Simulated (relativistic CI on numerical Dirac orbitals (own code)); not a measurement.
# Radial parameters of Th LXVI

Calculated at this level of theory: Dirac-Coulomb-Breit CI, KLI orbitals optimised for each configuration, a model potential for QED, unscaled Slater integrals (own radial code, finite nucleus).

Slater integrals F^k, G^k are unscaled and averaged over j, outside the closed core [Ne]; ζ comes from projecting the Hamiltonian with its Breit term on Σ l·s of the shell.

- 3s2 3p6 3d7: F^2(3d,3d) = 757100, F^4(3d,3d) = 488910, ζ(3d) = 566750 cm⁻¹; <r>(3d) = 0.1348, <r^2>(3d) = 0.02106 (bohr units).
- 3s2 3p5 3d8: ζ(3p) = 4.5535e+06, F^2(3d,3d) = 756310, F^4(3d,3d) = 488370, F^2(3p,3d) = 658490, G^1(3p,3d) = 702070, G^3(3p,3d) = 467330, ζ(3d) = 563400 cm⁻¹; <r>(3p) = 0.1486, <r^2>(3p) = 0.02574, <r>(3d) = 0.1349, <r^2>(3d) = 0.0211 (bohr units).
- 3s2 3p4 3d9: F^2(3p,3p) = 649380, ζ(3p) = 4.5523e+06, F^2(3p,3d) = 658120, G^1(3p,3d) = 702110, G^3(3p,3d) = 467230, ζ(3d) = 560060 cm⁻¹; <r>(3p) = 0.1487, <r^2>(3p) = 0.02577, <r>(3d) = 0.135, <r^2>(3d) = 0.02114 (bohr units).

Give the Racah parameters of the d shell in 3s2 3p6 3d7.

B = F²/49 − 5F⁴/441 = 9908 cm⁻¹ and C = 35F⁴/441 = 38803 cm⁻¹.

Averages of the first 10 configurations, taken without configuration mixing, which lowers the lowest level and can move excited configurations by several eV; other configurations of the list can lie among them:

| Configuration | Parity | States | Average energy above the lowest level (eV) |
| --- | --- | --- | --- |
| 3s2 3p6 3d7 | even | 120 | 226.6 |
| 3s2 3p5 3d8 | odd | 270 | 1080.7 |
| 3s2 3p4 3d9 | even | 150 | 1945.5 |
| 3s 3p6 3d8 | even | 90 | 1970.9 |
| 3p6 3d9 | even | 10 | 3729.5 |
| 3s 3p5 3d9 | odd | 120 | 2822.8 |
| 3s2 3p6 3d6 4s | even | 420 | 3054.7 |
| 3s2 3p6 3d6 4p | odd | 1260 | 3394.2 |
| 3s2 3p4 3d8 4s | even | 1350 | 4749.6 |
| 3s2 3p6 3d6 4d | even | 2100 | 3723.1 |

Time and hardware: the run behind this took 2.5 s (wall time) on one thread (processor not recorded).
